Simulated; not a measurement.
Values are calculated unless marked as measured or tabulated.
All-electron atom: Mc in [Rn] 5f14 6d10 7s2 7p3 (a chosen configuration; the ground configuration is not known). Code: a radial shooting solver on a logarithmic mesh with Libxc functionals. Model: scalar-relativistic Kohn-Sham, PBE, spin-unpolarised, spherical densities, point nucleus.

Normalised radial functions P(r) = r R(r), r in bohr:

| r | 6s | 6d | 7s |
|---|---|---|---|
| 0.0007058 | 0.1557 | 0.0000 | 0.0611 |
| 0.0009797 | 0.1769 | 0.0000 | 0.0694 |
| 0.001349 | 0.1962 | 0.0001 | 0.0770 |
| 0.001858 | 0.2111 | 0.0002 | 0.0828 |
| 0.002559 | 0.2169 | 0.0004 | 0.0851 |
| 0.003524 | 0.2070 | 0.0009 | 0.0812 |
| 0.004892 | 0.1714 | 0.0021 | 0.0672 |
| 0.006736 | 0.1035 | 0.0048 | 0.0406 |
| 0.009277 | -0.0012 | 0.0103 | -0.0005 |
| 0.01278 | -0.1325 | 0.0219 | -0.0521 |
| 0.01774 | -0.2568 | 0.0451 | -0.1008 |
| 0.02442 | -0.2975 | 0.0854 | -0.1167 |
| 0.03363 | -0.1799 | 0.1467 | -0.0703 |
| 0.04632 | 0.1040 | 0.2176 | 0.0412 |
| 0.06379 | 0.3813 | 0.2539 | 0.1497 |
| 0.08855 | 0.3169 | 0.1747 | 0.1230 |
| 0.1219 | -0.1898 | -0.0563 | -0.0769 |
| 0.1679 | -0.5651 | -0.3047 | -0.2201 |
| 0.2313 | -0.0916 | -0.2687 | -0.0253 |
| 0.321 | 0.7259 | 0.1620 | 0.2860 |
| 0.4421 | 0.4111 | 0.4941 | 0.1155 |
| 0.6088 | -0.8223 | 0.1971 | -0.3611 |
| 0.8384 | -1.3374 | -0.5105 | -0.3246 |
| 1.155 | -0.8246 | -0.9412 | 0.3075 |
| 1.603 | -0.2380 | -0.8261 | 0.8036 |
| 2.207 | -0.0329 | -0.4638 | 0.7385 |
| 3.04 | -0.0018 | -0.1749 | 0.3968 |
| 4.186 | 0.0000 | -0.0423 | 0.1293 |
| 5.811 | 0.0000 | -0.0055 | 0.0222 |
| 8.003 | 0.0000 | -0.0003 | 0.0019 |
| 11.02 | 0.0000 | 0.0000 | 0.0001 |

6s: eigenvalue -179.36 eV, 5 radial nodes at r = 0.00925, 0.0418, 0.110, 0.239, 0.495 bohr, <r> = 0.856 bohr, 90 % of the charge inside 1.20 bohr. 6d: eigenvalue -21.646 eV, 3 radial nodes at r = 0.114, 0.289, 0.669 bohr, <r> = 1.47 bohr, 90 % of the charge inside 2.17 bohr. 7s: eigenvalue -18.891 eV, 6 radial nodes at r = 0.00924, 0.0417, 0.110, 0.237, 0.477, 1.00 bohr, <r> = 2.03 bohr, 90 % of the charge inside 2.93 bohr.

The calculation behind this took 0.3 s (wall time) on one thread (processor not recorded).
